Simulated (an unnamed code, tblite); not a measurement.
Interaction energy of C3H6O ··· H2Se (SMILES CC(C)=O and [SeH2]). Monomers: optimised at B3LYP-D3(BJ) (def2-TZVP), held rigid. Orientation: a random orientation, not optimised. R is the distance of the centres of mass, along which the second monomer moves.

Geometry at R = 5.40 Å (first 10 atoms: monomer A):
```
13

C     -1.2833     0.0221    -0.1718
C     -0.0076    -0.2114     0.6069
C      1.2869     0.0787    -0.1199
O     -0.0219    -0.6077     1.7489
H     -1.3427     1.0654    -0.4922
H     -2.1463    -0.2234     0.4423
H     -1.2889    -0.5878    -1.0787
H      2.1343    -0.1246     0.5304
H      1.3113     1.1224    -0.4434
H      1.3581    -0.5336    -1.0225
Se    -1.8099    -0.9171     5.5639
H     -1.1159    -0.9030     4.2676
H     -2.4612    -2.1948     5.2387
```

- RHF/aug-cc-pVDZ, counterpoise-corrected (unnamed code)
- RHF/aug-cc-pVTZ, counterpoise-corrected (unnamed code)
- GFN2-xTB (tblite)
- CCSD(T)/aug-cc-pVDZ = CCSD(T) on RHF/aug-cc-pVDZ, cores with 3d frozen, counterpoise-corrected in the unnamed code

Interaction energies in kcal/mol:

```csv
R / Å,RHF/aug-cc-pVDZ,RHF/aug-cc-pVTZ,GFN2-xTB
4.83,-1.04,-0.95,-4.74
5.05,-1.48,-1.40,-3.92
5.26,-1.51,-1.45,-3.20
5.40,-1.45,-1.39,-2.80
5.52,-1.37,-1.32,-2.49
5.82,-1.13,-1.09,-1.89
6.14,-0.91,-0.87,-1.44
6.31,-0.80,-0.77,-1.26
6.82,-0.57,-0.55,-0.87
7.63,-0.35,-0.34,-0.52
8.67,-0.21,-0.20,-0.30
9.94,-0.12,-0.12,-0.18
```

Question: What does CCSD(T)/aug-cc-pVDZ give at the same points?

Answer: 4.83: -2.08; 5.05: -2.20; 5.26: -2.01; 5.40: -1.83; 5.52: -1.67; 5.82: -1.30; 6.14: -0.99; 6.31: -0.86; 6.82: -0.57; 7.63: -0.33; 8.67: -0.18; 9.94: -0.10 (kcal/mol).
